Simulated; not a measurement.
System: BNH$_{3}$, charge -1, multiplicity 1. 
Structure (B3LYP-D3(BJ)/def2-TZVP minimum search):
SMILES: N[BH-]
```xyz
5

B     -0.9147    -0.1015    -0.0247
N      0.5224    -0.0641     0.0104
H     -1.2697     1.0982     0.0032
H      1.1200     0.7668     0.0496
H      1.0669    -0.9088    -0.0023
```
Charge -1, spin multiplicity 1.

Basis-set convergence of Hartree-Fock and CCSD correlation energies (hartree) with the program. Conventions: valence correlation only, UHF/UKS for unpaired electrons, spin-orbit terms neglected. Non-relativistic. This anion needs diffuse functions, which these sets lack.

```tsv
basis	functions	E(HF)	E(corr, CCSD)
def2-SVP	43	-80.71538	-0.29306
def2-TZVPP	104	-80.82408	-0.35688
def2-QZVPP	204	(withheld)	(withheld)
```

Q: What belongs in the gaps?

A: 
- def2-QZVPP, E(HF): -80.83065
- def2-QZVPP, E(corr, CCSD): -0.37572
